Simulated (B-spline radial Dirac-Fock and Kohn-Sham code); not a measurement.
Magnetic form factor of the 6d shell of Cm³⁺

System: the Cm³⁺ ion, [Rn] 5f6 6d1 (not the ground configuration).

Model: configuration-average Dirac-Fock orbitals. Program: a radial finite-basis atomic code. ⟨j_K⟩ is the integral of the 6d radial density with the spherical Bessel function j_K(4πsr), s = sin θ/λ.

```tsv
s (Å⁻¹)	⟨j0⟩	⟨j2⟩	⟨j4⟩
0	1.0000	0.0000	0.0000
0.03	0.9590	0.0162	0.0001
0.04	0.9283	0.0283	0.0003
0.05	0.8900	0.0430	0.0007
0.07	0.7950	0.0783	0.0027
0.08	0.7403	0.0978	0.0043
0.1	0.6226	0.1373	0.0096
0.13	0.4415	0.1897	0.0228
0.16	0.2773	0.2242	0.0419
0.2	0.1100	0.2356	0.0719
0.25	-0.0068	0.2029	0.1051
0.31	-0.0457	0.1322	0.1237
0.38	-0.0272	0.0565	0.1139
0.48	0.0114	0.0007	0.0710
0.6	0.0244	-0.0078	0.0244
0.75	0.0123	0.0054	-0.0004
0.93	-0.0009	0.0122	-0.0008
1.16	-0.0021	0.0067	0.0061
1.45	0.0028	-0.0002	0.0064
```

Radial moments of the shell: ⟨r²⟩ = 6.295, ⟨r⁴⟩ = 61.21, ⟨r⁶⟩ = 864.8 in powers of bohr.

Values without a named source are computed, but for edge energies of neutral atoms, which are taken from tables.
